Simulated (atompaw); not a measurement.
Logarithmic derivatives: actinium (Ac), PAW (atompaw)

atompaw 4.2.0.5 input, output lines left out:

```
Ac 89
LDA-PW scalarrelativistic loggrid 2001 logderivrange -3 5 201
7 7 6 5 0 0
7 0 1
7 1 0
6 2 1
5 3 0
0 0 0
c
c
c
c
c
c
v
c
c
c
c
c
v
c
c
c
v
c
v
3
3.00 3.00 2.40 2.85
y
0.25
n
y
0.65
n
y
3.35
n
y
3.65
n
custom polynom vanderbiltortho besselshape
4 -0.5 ultrasoft
3.00
3.00
3.00
3.00
3.00
3.00
2.40
3.00
```

The phase is arctan(r·u′/u) with u = r·R(r), unwrapped; energies in Ry, scanned from -3 to 5 Ry. A pole is an energy at which the radial function vanishes at the test radius. The pseudo phase is shifted by a multiple of π to meet the all-electron one at the reference energy, and phase errors are pseudo minus all-electron; the curves can meet again beyond the range given. Levels narrower than the energy grid can be missing from the lists of poles.

```tsv
channel	radius (bohr)	reference energy (Ry)	poles, all-electron	poles, pseudo	unbroken range about the reference energy with phases within 0.05 rad	phase error 1 Ry above the reference energy (rad)
s	3.01	-0.66	2.59	2.49, 4.53	below 3.4	-0.000
p	3.01	-0.39	-1.55, 4.38	-1.56, 4.12	above -2.0	-0.000
d	3.01	-0.56	0.71	0.70	the whole range	-0.001
f	3.01	-0.43	-0.19, 3.88	-0.17, 3.88	below 0.5	+0.054
```

Note: ghost states, extra bound levels that the all-electron valence spectrum of the same l lacks: s at -49.6 eV, p at -26.2 eV. A true bound ghost makes a file unfit for plane-wave use.

Phases in the f channel:

```json
{"E (Ry)": "-3.00", "all-electron": "1.374", "pseudo": "1.381"}
{"E (Ry)": "-2.76", "all-electron": "1.365", "pseudo": "1.372"}
{"E (Ry)": "-2.52", "all-electron": "1.354", "pseudo": "1.362"}
{"E (Ry)": "-2.28", "all-electron": "1.341", "pseudo": "1.351"}
{"E (Ry)": "-2.04", "all-electron": "1.326", "pseudo": "1.336"}
{"E (Ry)": "-1.80", "all-electron": "1.306", "pseudo": "1.318"}
{"E (Ry)": "-1.56", "all-electron": "1.281", "pseudo": "1.294"}
{"E (Ry)": "-1.32", "all-electron": "1.243", "pseudo": "1.259"}
{"E (Ry)": "-1.08", "all-electron": "1.182", "pseudo": "1.202"}
{"E (Ry)": "-0.84", "all-electron": "1.050", "pseudo": "1.076"}
{"E (Ry)": "-0.60", "all-electron": "0.486", "pseudo": "0.523"}
{"E (Ry)": "-0.36", "all-electron": "-1.276", "pseudo": "-1.273"}
{"E (Ry)": "-0.12", "all-electron": "-1.626", "pseudo": "-1.609"}
{"E (Ry)": "0.12", "all-electron": "-1.749", "pseudo": "-1.722"}
{"E (Ry)": "0.36", "all-electron": "-1.837", "pseudo": "-1.797"}
{"E (Ry)": "0.60", "all-electron": "-1.927", "pseudo": "-1.870"}
{"E (Ry)": "0.84", "all-electron": "-2.046", "pseudo": "-1.960"}
{"E (Ry)": "1.08", "all-electron": "-2.240", "pseudo": "-2.094"}
{"E (Ry)": "1.32", "all-electron": "-2.610", "pseudo": "-2.338"}
{"E (Ry)": "1.56", "all-electron": "-3.270", "pseudo": "-2.845"}
{"E (Ry)": "1.80", "all-electron": "-3.889", "pseudo": "-3.610"}
{"E (Ry)": "2.04", "all-electron": "-4.217", "pseudo": "-4.107"}
{"E (Ry)": "2.28", "all-electron": "-4.388", "pseudo": "-4.342"}
{"E (Ry)": "2.52", "all-electron": "-4.488", "pseudo": "-4.468"}
{"E (Ry)": "2.76", "all-electron": "-4.555", "pseudo": "-4.546"}
{"E (Ry)": "3.00", "all-electron": "-4.603", "pseudo": "-4.600"}
{"E (Ry)": "3.24", "all-electron": "-4.641", "pseudo": "-4.639"}
{"E (Ry)": "3.48", "all-electron": "-4.671", "pseudo": "-4.671"}
{"E (Ry)": "3.72", "all-electron": "-4.697", "pseudo": "-4.697"}
{"E (Ry)": "3.96", "all-electron": "-4.720", "pseudo": "-4.719"}
{"E (Ry)": "4.20", "all-electron": "-4.742", "pseudo": "-4.740"}
{"E (Ry)": "4.44", "all-electron": "-4.763", "pseudo": "-4.760"}
{"E (Ry)": "4.68", "all-electron": "-4.784", "pseudo": "-4.780"}
{"E (Ry)": "4.92", "all-electron": "-4.807", "pseudo": "-4.802"}
```

Timing: the atompaw run behind this took 21 s (wall time) on one thread (processor not recorded).
